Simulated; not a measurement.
Reactions of C$_{2}$H$_{7}$SSb, SMILES `C[CH2][SbH][SH]`.

Calculated with an electronic-structure code (gas phase, PBE0-D4/def2-TZVP geometries, no zero-point term in ΔE). CBS: MP2 limit from def2 TZ/QZ plus the TZ coupled-cluster correction, frozen cores. This one scheme is used for every species. Functionals use def2-TZVPP. Elements past krypton have def2 core potentials. For Br, In, Sb outer-core shells are correlated without core-valence functions, which leaves a few kJ/mol of doubt a bond. Scalar relativity is left out up to krypton. One conformer a species, not always the lowest.

```csv
reaction,B2PLYP (eV),ωB97M-V (eV)
`C[CH2][SbH][SH]` → `[CH3][SbH][CH2]S`,0.84,0.82
`C[CH2][SbH][SH]` + `O[SiH2][SiH](O)F` → `C[CH2][SbH][OH]` + `O[SiH](F)[SiH2]S`,0.73,0.70
`C[CH2][SbH][SH]` + `CBr` → `CCCBr` + `[SH][SbH2]`,0.13,0.09
`C[CH2][SbH][SH]` + `B[SiH2]C[SiH3]` → `C[CH2][SbH][SiH3]` + `B[SiH2]CS`,0.86,0.87
`C[CH2][SbH][SH]` + `COBO` → `CCB(O)OC` + `[SH][SbH2]`,-0.15,-0.22
`C[CH2][SbH][SH]` + H₂ → `C[CH2][SbH2]` + H₂S,0.30,0.30
`C[CH2][SbH][SH]` + `N=C(O)O` → `COC(=N)O` + `[CH3][SbH][SH]`,0.34,0.35
`C[CH2][SbH][SH]` + SiH₄ → `C[CH2][SbH][SiH3]` + H₂S,0.25,0.22
`C[CH2][SbH][SH]` + `[NH2][In]([F])[F]` → `[NH2][SbH][SH]` + `C[CH2][In]([F])[F]`,0.00,0.00
`C[CH2][SbH][SH]` + H–F → `[F][SbH][SH]` + `CC`,-0.79,-0.75
```

Q: Give the CCSD(T)/CBS values in the same order. (Best estimate.)

A: the program gave: 0.81, 0.71, 0.15, 0.86, -0.11, 0.37, 0.39, 0.21, 0.06, -0.60 eV.

Largest T1 diagnostic: 0.016, for `[NH2][In]([F])[F]`.

Wall times of runs on species here (2 to 15 atoms): PBE0-D4/def2-TZVPP single point (26 runs), 0.05 to 6 s each on 2 to 4 threads, plus one NVIDIA H100 GPU for one of the runs; CCSD(T)/def2-TZVPP single point (26 runs), 0.1 s to 10 min each on 2 to 4 threads, plus one NVIDIA H100 GPU for one of the runs. They ran on various AMD EPYC and Arm Neoverse processors (where recorded). Some hosts and some GPUs were shared with other jobs. The program was a development build.
